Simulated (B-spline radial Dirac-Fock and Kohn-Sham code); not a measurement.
## Electron momentum distribution of Mt⁷⁹⁺: Compton profiles

System: meitnerium as Mt⁷⁹⁺, [Ar] 3d10 4s2 (predicted ground configuration).

Level of theory: the impulse approximation on Dirac-Fock orbitals of the configuration average with a finite nucleus; a radial B-spline solver. pz is in atomic units of momentum; subshell profiles are per electron, for a selection of subshells; open shells are spread over both j values by their weights.

| pz | J total | J 1s1/2 | J 2p3/2 | J 3d5/2 | J 4s1/2 |
| --- | --- | --- | --- | --- | --- |
| 4 | 0.6419 | 0.00548 | 0.0124 | 0.0197 | 0.0441 |
| 5 | 0.6129 | 0.00547 | 0.0124 | 0.0197 | 0.0338 |
| 7 | 0.5594 | 0.00545 | 0.0124 | 0.0196 | 0.0183 |
| 10 | 0.4964 | 0.00541 | 0.0123 | 0.0192 | 0.0105 |
| 15 | 0.3912 | 0.00530 | 0.0118 | 0.0171 | 0.00898 |
| 20 | 0.2798 | 0.00515 | 0.0109 | 0.0130 | 0.00382 |
| 30 | 0.1403 | 0.00477 | 0.00813 | 0.00530 | 0.00115 |
| 40 | 0.07606 | 0.00430 | 0.00522 | 0.00173 | 0.000838 |
| 60 | 0.02729 | 0.00330 | 0.00174 | 0.000184 | 0.000110 |
| 100 | 0.007368 | 0.00173 | 0.000193 | 4.78e-06 | 3.35e-05 |

Task: What is the peak value J(0), and which subshell contributes most to it?

Result: J(0) = 0.7136. The 4s1/2 subshell gives the largest part, 20 %.

Mean momentum ⟨p⟩ by subshell (a.u.): 1s1/2 163, 2s1/2 57.7, 2p1/2 73.5, 2p3/2 50.8, 3s1/2 27.9, 3p1/2 32.9, 3p3/2 26.4, 3d3/2 31.4, 3d5/2 29.8, 4s1/2 17.2.

Values without a named source are computed, but for edge energies of neutral atoms, which are taken from tables.
